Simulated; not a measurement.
Stepwise reaction of `C[SiH](F)[SiH2]F` with water, as a gas-phase model of exchange steps in deposition or etching. ΔE in kJ/mol.

Isolated molecules relaxed with PBE0-D4/def2-TZVP; ΔE leaves out vibrations. CBS: MP2 limit from def2 TZ/QZ plus the TZ coupled-cluster correction, frozen cores. This one scheme is used for every species. Functionals use def2-TZVPP. B3LYP here is the variant with VWN-RPA as its local correlation; programs differ in this. One conformer a species, not always the lowest.

```json
{"step": "1", "reaction": "`C[SiH](F)[SiH2]F` + H₂O → `C[SiH](F)[SiH2]O` + H–F", "PBE-D4": "39.1", "B3LYP-D4": "42.7", "ωB97M-V": "42.3", "CCSD(T)/CBS": "41.8"}
```

(1) Give the row of step 2, `C[SiH](F)[SiH2]O` + H₂O → `C[SiH](O)[SiH2]O` + H–F. (Best estimate.)

(2) By hand: ΔE of the 2 steps together at CCSD(T)/CBS.

Results:

(1) The program gave:
```json
{"step": "2", "reaction": "`C[SiH](F)[SiH2]O` + H₂O → `C[SiH](O)[SiH2]O` + H–F", "PBE-D4": "40.3", "B3LYP-D4": "43.0", "ωB97M-V": "41.6", "CCSD(T)/CBS": "41.3"}
```

(2) (41.8) + (41.3) = 83.1 kJ/mol, or 41.5 kJ/mol a step.

In ΔE the steps differ by no more than 0.5 kJ/mol. All are uphill at CCSD(T)/CBS. PBE-D4 differs from CCSD(T)/CBS by -2.7 to -1.0 kJ/mol a step. Isolated molecules leave out the surface, adducts and barriers. Largest T1 diagnostic: 0.012.

Wall times of runs on species here (2 to 13 atoms): PBE-D4/def2-TZVPP single point (5 runs), 0.2 to 7 s each; CCSD(T)/def2-TZVPP single point (5 runs), 0.25 s to 7.3 min each. They ran on 2 to 4 threads of Arm Neoverse V1 or Arm Neoverse V2 (where recorded). Some hosts were shared, so the times are rough. The program was a development build.
